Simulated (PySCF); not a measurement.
The aim was a calculation of F₆Mo, singlet, at a GFN2-xTB geometry (such geometries of metal compounds can be far from the true shape) (all electrons, no relativity) with HF/3-21G (PySCF).

The PySCF input:
```python
from pyscf import gto, scf

mol = gto.Mole()
mol.atom = '''
    Mo    0.000000   -0.000000   -0.000000
    F     1.038304   -0.438275   -1.321262
    F    -1.038304    0.438275    1.321262
    F    -1.103890    0.744977   -1.114599
    F    -0.848084   -1.506260   -0.166820
    F     0.848084    1.506260    0.166820
    F     1.103890   -0.744977    1.114599
'''
mol.basis = '3-21g'
mol.charge = 1
mol.spin = 0
mol.verbose = 4
mol.build()

mf = scf.RHF(mol)
mf.kernel()
mf.analyze()
```

It wrote (shortened):

```
Traceback (most recent call last):
  File "input.py", line 17, in <module>
  File "site-packages/pyscf/gto/mole.py", line 2604, in build
  File "site-packages/pyscf/gto/mole.py", line 2392, in nelec
RuntimeError: Electron number 95 and spin 0 are not consistent
Note mol.spin = 2S = Nalpha - Nbeta, not 2S+1
```

Problem. What went wrong, and how is it mended?

Solution. The charge was typed as 1. The program stops before any SCF cycle: `RuntimeError: Electron number 95 and spin 0 are not consistent`. Mend: charge=0.
```diff
 mol.basis = '3-21g'
-mol.charge = 1
+mol.charge = 0
 mol.spin = 0
```
The mended run converges to -4549.95461 Eh.
